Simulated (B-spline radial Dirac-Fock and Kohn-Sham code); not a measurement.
# Cross section and asymmetry of the 6p1/2 subshell of Fl

System: neutral flerovium, configuration 1s2 2s2 2p6 3s2 3p6 3d10 4s2 4p6 4d10 4f14 5s2 5p6 5d10 5f14 6s2 6p6 6d10 7s2 7p2 (predicted ground configuration). The computed 6p1/2 threshold is 131.4 eV; without correlation, outer thresholds are uncertain by 1 to 2 eV. With an open shell the threshold is an average over the terms of the final ion.

Level of theory: a relativistic central-field model (Hartree-Slater potential of the initial state, Latter tail, multipole expansion of the photon field, Dirac-Fock thresholds); a radial atomic solver. Interchannel coupling and autoionising resonances are not included, so magnitudes near threshold are approximate.

Question: How do σ and β run from threshold to 400 eV kinetic energy?

Answer: The cross section shows no minimum in this range. Its largest value, 1.31 Mb, lies 9 eV above threshold, delayed by the centrifugal barrier of the l+1 channel. β ranges from 0.76 (at 1.5 eV) to 1.91.

| kinetic energy (eV) | σ (Mb) | β |
| --- | --- | --- |
| 1.5 | 1.01 | 0.76 |
| 1.9 | 1.04 | 0.88 |
| 2.3 | 1.09 | 1.00 |
| 2.9 | 1.13 | 1.13 |
| 3.7 | 1.18 | 1.26 |
| 4.6 | 1.23 | 1.38 |
| 5.7 | 1.27 | 1.49 |
| 7.2 | 1.30 | 1.60 |
| 9.0 | 1.31 | 1.68 |
| 11.2 | 1.30 | 1.76 |
| 14.0 | 1.26 | 1.82 |
| 17.5 | 1.18 | 1.86 |
| 21.9 | 1.08 | 1.89 |
| 27.4 | 0.970 | 1.90 |
| 34.2 | 0.851 | 1.91 |
| 42.8 | 0.731 | 1.90 |
| 53.5 | 0.615 | 1.87 |
| 66.9 | 0.501 | 1.84 |
| 83.7 | 0.393 | 1.79 |
| 104.7 | 0.297 | 1.73 |
| 130.9 | 0.216 | 1.65 |
| 163.6 | 0.152 | 1.55 |
| 204.6 | 0.103 | 1.43 |
| 255.8 | 0.0674 | 1.27 |
| 319.9 | 0.0428 | 1.08 |
| 400.0 | 0.0265 | 0.86 |
